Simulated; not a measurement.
Species: CH4SSi, SMILES `C[Si]S` (charge 0, multiplicity 3).

Problem. Give a relaxed geometry from B3LYP-D3(BJ)/def2-TZVP.

Solution. One answer among several that fit: the end point of this relaxation (other conformers can exist; outside a Z-matrix the atoms follow the SMILES, hydrogens last).
Z-matrix (Å, degrees):
```
Si
C 1 1.9068
H 2 1.0903 1 109.33
H 2 1.0909 3 109.08 1 119.97
H 2 1.0911 3 109.05 4 119.66
S 1 2.1358 2 118.44 3 174.81
H 6 1.3502 1 99.55 2 91.66
```
